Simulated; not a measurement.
[closo-1-(CN)B5H4]2- (CH4B5N²⁻). Charge -2, multiplicity 1. Geometry PBE0-D4/def2-SVPD.

Cartesian coordinates in Å:
```
B 0.066 0.404 1.048
B 0.088 0.862 -0.717
B -0.786 -0.440 -0.124
B 1.473 0.825 0.232
B 0.872 -0.691 -0.169
C -2.100 -1.177 -0.331
N -3.116 -1.746 -0.492
H -0.270 0.641 2.203
H -0.224 1.634 -1.617
H 2.526 1.416 0.399
H 1.471 -1.728 -0.431
```

B3LYP takes the VWN-RPA correlation. A multiply charged anion in the gas phase is held together partly by the finite basis. At LDA (SPW92)/def2-TZVPD, PBE-D4/def2-TZVPD, r2SCAN-D4/def2-TZVPD, B3LYP-D4/def2-TZVPD and others the highest occupied level of the charge -2 singlet lies above zero (up to 4.08 eV). The electron is either unbound and held by the finite basis, or the level is raised by self-interaction error.

Estimate the orbital energies around the gap (eV) with LDA (SPW92)/def2-TZVPD, PBE-D4/def2-TZVPD, r2SCAN-D4/def2-TZVPD, B3LYP-D4/def2-TZVPD, PBE0-D4/def2-TZVPD.


```json
{"orbital": "HOMO−13", "LDA (SPW92)/def2-TZVPD": "-7.83", "PBE-D4/def2-TZVPD": "-7.77", "r2SCAN-D4/def2-TZVPD": "-8.64", "B3LYP-D4/def2-TZVPD": "-9.42", "PBE0-D4/def2-TZVPD": "-9.98"}
{"orbital": "HOMO−12", "LDA (SPW92)/def2-TZVPD": "-4.35", "PBE-D4/def2-TZVPD": "-4.30", "r2SCAN-D4/def2-TZVPD": "-4.98", "B3LYP-D4/def2-TZVPD": "-5.91", "PBE0-D4/def2-TZVPD": "-6.32"}
{"orbital": "HOMO−11", "LDA (SPW92)/def2-TZVPD": "-1.68", "PBE-D4/def2-TZVPD": "-1.61", "r2SCAN-D4/def2-TZVPD": "-2.12", "B3LYP-D4/def2-TZVPD": "-2.90", "PBE0-D4/def2-TZVPD": "-3.24"}
{"orbital": "HOMO−10", "LDA (SPW92)/def2-TZVPD": "-1.63", "PBE-D4/def2-TZVPD": "-1.57", "r2SCAN-D4/def2-TZVPD": "-2.07", "B3LYP-D4/def2-TZVPD": "-2.84", "PBE0-D4/def2-TZVPD": "-3.17"}
{"orbital": "HOMO−9", "LDA (SPW92)/def2-TZVPD": "-1.63", "PBE-D4/def2-TZVPD": "-1.57", "r2SCAN-D4/def2-TZVPD": "-2.07", "B3LYP-D4/def2-TZVPD": "-2.84", "PBE0-D4/def2-TZVPD": "-3.17"}
{"orbital": "HOMO−8", "LDA (SPW92)/def2-TZVPD": "-0.55", "PBE-D4/def2-TZVPD": "-0.47", "r2SCAN-D4/def2-TZVPD": "-0.86", "B3LYP-D4/def2-TZVPD": "-1.74", "PBE0-D4/def2-TZVPD": "-2.02"}
{"orbital": "HOMO−7", "LDA (SPW92)/def2-TZVPD": "-0.14", "PBE-D4/def2-TZVPD": "-0.04", "r2SCAN-D4/def2-TZVPD": "-0.45", "B3LYP-D4/def2-TZVPD": "-1.44", "PBE0-D4/def2-TZVPD": "-1.69"}
{"orbital": "HOMO−6", "LDA (SPW92)/def2-TZVPD": "0.09", "PBE-D4/def2-TZVPD": "0.31", "r2SCAN-D4/def2-TZVPD": "0.05", "B3LYP-D4/def2-TZVPD": "-0.83", "PBE0-D4/def2-TZVPD": "-1.13"}
{"orbital": "HOMO−5", "LDA (SPW92)/def2-TZVPD": "0.09", "PBE-D4/def2-TZVPD": "0.31", "r2SCAN-D4/def2-TZVPD": "0.05", "B3LYP-D4/def2-TZVPD": "-0.83", "PBE0-D4/def2-TZVPD": "-1.13"}
{"orbital": "HOMO−4", "LDA (SPW92)/def2-TZVPD": "1.02", "PBE-D4/def2-TZVPD": "1.15", "r2SCAN-D4/def2-TZVPD": "0.87", "B3LYP-D4/def2-TZVPD": "0.04", "PBE0-D4/def2-TZVPD": "-0.15"}
{"orbital": "HOMO−3", "LDA (SPW92)/def2-TZVPD": "2.44", "PBE-D4/def2-TZVPD": "2.59", "r2SCAN-D4/def2-TZVPD": "2.44", "B3LYP-D4/def2-TZVPD": "1.80", "PBE0-D4/def2-TZVPD": "1.59"}
{"orbital": "HOMO−2", "LDA (SPW92)/def2-TZVPD": "2.44", "PBE-D4/def2-TZVPD": "2.59", "r2SCAN-D4/def2-TZVPD": "2.44", "B3LYP-D4/def2-TZVPD": "1.80", "PBE0-D4/def2-TZVPD": "1.59"}
{"orbital": "HOMO−1", "LDA (SPW92)/def2-TZVPD": "3.86", "PBE-D4/def2-TZVPD": "4.08", "r2SCAN-D4/def2-TZVPD": "4.00", "B3LYP-D4/def2-TZVPD": "3.44", "PBE0-D4/def2-TZVPD": "3.25"}
{"orbital": "HOMO", "LDA (SPW92)/def2-TZVPD": "3.87", "PBE-D4/def2-TZVPD": "4.08", "r2SCAN-D4/def2-TZVPD": "4.00", "B3LYP-D4/def2-TZVPD": "3.44", "PBE0-D4/def2-TZVPD": "3.25"}
{"orbital": "LUMO", "LDA (SPW92)/def2-TZVPD": "5.85", "PBE-D4/def2-TZVPD": "5.83", "r2SCAN-D4/def2-TZVPD": "6.26", "B3LYP-D4/def2-TZVPD": "6.03", "PBE0-D4/def2-TZVPD": "6.18"}
{"orbital": "LUMO+1", "LDA (SPW92)/def2-TZVPD": "6.16", "PBE-D4/def2-TZVPD": "6.13", "r2SCAN-D4/def2-TZVPD": "6.58", "B3LYP-D4/def2-TZVPD": "6.32", "PBE0-D4/def2-TZVPD": "6.48"}
{"orbital": "LUMO+2", "LDA (SPW92)/def2-TZVPD": "6.16", "PBE-D4/def2-TZVPD": "6.13", "r2SCAN-D4/def2-TZVPD": "6.58", "B3LYP-D4/def2-TZVPD": "6.32", "PBE0-D4/def2-TZVPD": "6.48"}
{"orbital": "LUMO+3", "LDA (SPW92)/def2-TZVPD": "6.29", "PBE-D4/def2-TZVPD": "6.25", "r2SCAN-D4/def2-TZVPD": "6.70", "B3LYP-D4/def2-TZVPD": "6.43", "PBE0-D4/def2-TZVPD": "6.58"}
{"orbital": "LUMO+4", "LDA (SPW92)/def2-TZVPD": "6.68", "PBE-D4/def2-TZVPD": "6.63", "r2SCAN-D4/def2-TZVPD": "7.11", "B3LYP-D4/def2-TZVPD": "6.78", "PBE0-D4/def2-TZVPD": "6.95"}
{"orbital": "LUMO+5", "LDA (SPW92)/def2-TZVPD": "7.50", "PBE-D4/def2-TZVPD": "7.69", "r2SCAN-D4/def2-TZVPD": "8.00", "B3LYP-D4/def2-TZVPD": "8.19", "PBE0-D4/def2-TZVPD": "8.37"}
```

Run times: 5 timed runs behind this (inputs of 11 atoms) took 1.9 to 6 s of wall time each (median 4 s), on 4 threads of Arm Neoverse V2. Among them: PBE-D4/def2-TZVPD single point, 3.7 s; B3LYP-D4/def2-TZVPD single point, 4 s; PBE0-D4/def2-TZVPD single point, 4 s; r2SCAN-D4/def2-TZVPD single point, 6 s. Launch command: `dft run in.yaml --threads 4 --pin off --events-out ev --progress --plain --max-ram 4787MiB`. The times give a sense of scale, and aren't a controlled comparison. The hosts were shared, so the times are rough. The program was a development build.
